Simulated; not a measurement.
```yaml
crystal:
  periodic: [false, false, false]
  atoms:
    - {symbol: O, position_ang: [3.652345, -0.861913, -0.298401]}
    - {symbol: C, position_ang: [2.581759, -0.420900, -0.361717]}
    - {symbol: N, position_ang: [1.469323, 0.036530, -0.426770]}
    - {symbol: Ti, position_ang: [-0.249772, 0.748906, -0.534467]}
    - {symbol: F, position_ang: [-0.814656, 0.669801, -2.180517]}
    - {symbol: F, position_ang: [-0.230102, 2.409328, -0.007707]}
    - {symbol: N, position_ang: [-1.380895, -0.244290, 0.564848]}
    - {symbol: C, position_ang: [-2.116177, -0.883826, 1.272903]}
    - {symbol: O, position_ang: [-2.823227, -1.500037, 1.954826]}
basis:
  gaussian: {orbitals: ANO-RCC-VTZP, nuclear_model: gaussian}
hamiltonian: {xc: {name: PBE0-DH}}
outputs: {forces: true}
output: {forces: true}
```

```sh
$ dft run in.yaml --threads 2 --pin off --events-out ev --progress --plain --max-ram 32768MiB --backend cuda --devices 0, --max-vram 18GiB
```

Shortened log:

```
Error: YAML parse error: error: line 16 column 1: unknown field `outputs`, expected one of crystal, accuracy, basis, kpoints, hamiltonian, magnetization, projection, total_charge, correlation, batch, efield, external_charges, scf, relax, neb, saddle, md, ramp, phonons, dielectric, real_time, elastic, magnetic_configurations, gw, evaluate, workflow, output, checkpoint, execution
14 |   gaussian: {orbitals: ANO-RCC-VTZP, nuclear_model: gaussian}
15 | hamiltonian: {xc: {name: PBE0-DH}}
16 | outputs: {forces: true}
17 | output: {forces: true}
```

Task: Something in this input is off. What?

Result: The input holds a key that doesn't belong there. The program refused the input.
